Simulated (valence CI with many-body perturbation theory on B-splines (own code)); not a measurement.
# Th²⁶⁺: electric-dipole lines

Calculated by valence CI with perturbative core correlation (CI+MBPT): four valence electrons over a frozen Dirac-Fock core [Kr] 4d10 4f14, radial functions for each j: 11 s, 11 p, 10 d, 8 f, 5 g, 2 h, with the one-electron correlation potential Σ1 (screened to all orders), the two-electron term Σ2, the three-electron term Σ3, Breit, model QED; selected single and double excitations, second order for the rest, scaled by the run's own slope (own B-spline code, finite nucleus).

The last digits are not significant, and no measured levels were compared; by estimate large intervals hold to a few tenths of a per cent, small ones and those within an open d or f shell to about a per cent. The list stops below the first excitations out of the core.

Lines 1 to 8 of 8 in falling wavelength, among levels below 1092800 cm⁻¹, chosen from the strongest by gf and those to the six lowest levels. Wavelengths and rates use the calculated energies. Electric multipoles are in the length gauge, E1 and E2 with the static RPA response of the core. Weak lines are less certain than strong ones. Lines between different terms over intervals too small for the method are left out, as are lines whose strength nearly cancels. The highest levels of a list are the least certain.

Levels are named by their leading jj configuration (3d3/2^4 stands for four electrons in 3d with j = 3/2), which in mixed levels can hold well under half, so a name can repeat and another be missing.

```csv
λ vac (nm),Upper,Lower,A (s⁻¹),S (a.u.)
1514,(5s 5p1/2^2 5p3/2) J=2,(5s^2 5p3/2^2) J=2,1.70e+02,1.46e-03
346.5,(5s 5p1/2^2 5p3/2) J=1,(5s^2 5p3/2^2) J=0,9.77e+03,6.02e-04
138.1,(5s 5p1/2^2 5p3/2) J=1,(5s^2 5p3/2^2) J=2,6.30e+05,2.46e-03
20.94,(5s 5p1/2^2 5p3/2) J=2,(5s^2 5p1/2 5p3/2) J=2,6.79e+09,1.54e-01
20.10,(5s 5p1/2^2 5p3/2) J=2,(5s^2 5p1/2 5p3/2) J=1,8.14e+09,1.63e-01
18.40,(5s 5p1/2^2 5p3/2) J=1,(5s^2 5p1/2 5p3/2) J=2,2.24e+10,2.07e-01
17.75,(5s 5p1/2^2 5p3/2) J=1,(5s^2 5p1/2 5p3/2) J=1,5.80e+09,4.80e-02
9.818,(5s 5p1/2^2 5p3/2) J=1,(5s^2 5p1/2^2) J=0,2.10e+11,2.94e-01
```

Cost: a run of the calculation behind this needed 1.9 min (wall time) on one thread of Arm Neoverse V1. The host was shared, so the time is rough.
